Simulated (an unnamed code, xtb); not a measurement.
## Isomers of C4H3F2NSe in order of energy

4 gas-phase structures of C4H3F2NSe, from a drawn sample of its isomers (lower ones may exist). Each was relaxed with GFN2-xTB:

A. `Cc1n[se]c(F)c1F`, a singlet
B. `FCc1cn[se]c1F`, a singlet
C. `Nc1[se]c(F)cc1F`, a singlet
D. `FC(F)c1cc[se]n1`, a singlet

Task: Which do you expect lowest at r2SCAN-D4/def2-SVP, and how would the others follow?

Result: Calculated order at r2SCAN-D4/def2-SVP: D (0.000), C (0.545), A (0.552), B (0.643) eV. Less than 1 kcal/mol parts C and A, so the order within that pair means little.

Energies above the lowest of each column, in eV; the last columns are at PBE-D3(BJ)/def2-SVP geometries (a dash: not run or not comparable):

| structure | GFN2-xTB | HF/STO-3G | r2SCAN-D4/def2-SVP | PBE-D3(BJ)/def2-SVP | CCSD(T)/def2-SVP + ΔMP2/def2-TZVPP |
| --- | --- | --- | --- | --- | --- |
| D | 0.000 | 0.143 | 0.000 | 0.000 | 0.000 |
| C | 0.530 | 0.410 | 0.545 | 0.488 | 0.790 |
| A | 0.066 | 0.000 | 0.552 | 0.459 | 0.713 |
| B | 0.159 | 0.260 | 0.643 | 0.568 | – |

CCSD(T)/def2-SVP + ΔMP2/def2-TZVPP puts D lowest of those it was run on; HF/STO-3G picks A. CCSD(T)/def2-SVP + ΔMP2/def2-TZVPP orders those it was run on as D (0.000), A (0.713), C (0.790) eV. Flexible structures stand in one conformer each, not always the lowest. Frequencies (GFN2-xTB) were run for A, C, D alone. ΔMP2 is the change of the MP2 energy from the smaller to the larger basis.

Over these structures GFN2-xTB departs from r2SCAN-D4/def2-SVP by 0.239 eV on average once a common shift is removed. The r2SCAN-D4/def2-SVP energy: about 2.5 s on a shared host (unnamed code, xtb 6.7.1).
